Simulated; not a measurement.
The numbers below are computed, except where a source is named.
Sc4+, 17 electrons, occupied as [Ne] 3p5 4f2 (not the ground configuration).

Code: a radial shooting solver on a logarithmic mesh with Libxc functionals. Model: scalar-relativistic Kohn-Sham, LDA (Slater exchange, VWN5 correlation), spin-unpolarised, spherical densities, finite nucleus; Fermi nuclear charge, rms radius 3.5459 fm.

Energy parts (hartree):
| part | energy |
|---|---|
| total | -750.78254 |
| kinetic | 756.19485 |
| electron-nucleus | -1738.44446 |
| Hartree | 265.80863 |
| exchange-correlation | -34.34155 |

Orbitals (lengths in bohr, moments of r in powers of bohr; r(max) is where P^2 peaks):
orbital  occ.  eigenvalue (hartree)      <r>   r(max)   <1/r>      <r^4>
1s          2             -164.5315  0.07318  0.04790   20.73  0.0001335
2s          2             -20.61405   0.3433   0.2838   4.299    0.03418
2p          6             -17.51039   0.3067   0.2317   4.210    0.02772
3s          0              -4.66569   0.9908   0.8874   1.429      1.930
3p          5              -3.83278    1.026   0.9037   1.337      2.385
3d          0              -2.58389    1.066   0.8558   1.147      3.344
4f          2              -0.78551    2.956    2.582  0.3915      153.4

The highest occupied level is 4f at -21.375 eV. The configuration is held as typed, so some empty levels lie below it. The electron density at the nucleus is 7173 e/bohr^3 (large components only).

Run time: the calculation behind this took 0.08 s on one thread (processor not recorded).
